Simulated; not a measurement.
Reactions of CH$_{3}$BrClInO (`C[O][In]([Cl])[Br]`).

Program: an electronic-structure code. Geometries: PBE0-D4/def2-TZVP. ΔE: electronic, gas phase. CCSD(T)/CBS adds triple-zeta CCSD(T) − MP2 to the extrapolated MP2 energy (def2 sets, frozen cores). This one scheme is used for every species. Functionals use def2-TZVPP. def2 core potentials past Kr. For Br, Ga, In, Y outer-core shells are correlated without core-valence functions, which leaves a few kJ/mol of doubt a bond. Scalar relativity is left out up to krypton. Each species was taken in one conformer, which may not be the lowest.

| reaction | ωB97M-V (eV) | r2SCAN-D4 (eV) | CCSD(T)/CBS(def2) (eV) |
| --- | --- | --- | --- |
| `C[O][In]([Cl])[Br]` + HCl → `C[O][In]([Cl])[Cl]` + HBr | 0.20 | 0.20 | 0.23 |
| `C[O][In]([Cl])[Br]` + HCl → `[Cl][In]([Cl])[Br]` + CH₃OH | -0.94 | -0.90 | -0.87 |
| `C[O][In]([Cl])[Br]` + `[OH][Y]([Cl])[Cl]` → `C[O][In]([OH])[Br]` + `[Cl][Y]([Cl])[Cl]` | 0.49 | 0.44 | 0.42 |
| `C[O][In]([Cl])[Br]` + H₂O → `C[O][In]([OH])[Br]` + HCl | 0.91 | 0.90 | 0.90 |
| `C[O][In]([Cl])[Br]` + `C[O][GaH][CH3]` → `[CH3][In]([Cl])[Br]` + `C[O][GaH][O]C` | -0.50 | -0.49 | -0.45 |
| `C[O][In]([Cl])[Br]` + H₂ → `C[O][InH][Cl]` + HBr | 0.96 | 1.02 | 1.05 |

Largest T1 diagnostic: 0.016, for `C[O][InH][Cl]`.

Wall-clock times of runs on species here: PBE0-D4/def2-TZVP vibrational analysis (13 runs), 0.15 s to 3.6 min each. They ran on 2 to 4 threads of various AMD EPYC and Arm Neoverse processors (where recorded), plus one NVIDIA H100 GPU for one of the runs. Some shared hosts and GPUs; development build.
